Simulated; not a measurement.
Values are calculated unless marked as measured or tabulated.
Q: Ionisation of the berkelium ion Bk+, [Rn] 5f9 7s1, to Bk2+, [Rn] 5f9, under several functionals. Scalar-relativistic Kohn-Sham, spin-polarised, spherical densities, point nucleus; open shells are filled with parallel spins first (spin-orbit coupling, left out, can overturn this in heavy ions); a radial shooting solver on a logarithmic mesh with Libxc functionals. The NIST Atomic Spectra Database gives 11.9 eV (semi-empirical). Rank these functionals by the error of their Delta-SCF ionisation energy: AM05; exchange-only PBE; B86b exchange with PBE correlation; RPBE; PBEsol.

A: From best to worst: exchange-only PBE 12.152 eV (+0.252); RPBE 12.379 eV (+0.479); AM05 12.409 eV (+0.509); PBEsol 12.457 eV (+0.557); B86b exchange with PBE correlation 12.516 eV (+0.616). Open shells are spherical and high-spin; term and fine-structure splittings are not resolved. Spin-orbit splitting is averaged out at the scalar-relativistic level.

Time and hardware: 10 timed runs behind this took 0.49 to 0.55 s of wall time each (median 0.52 s), on one thread (processor not recorded).
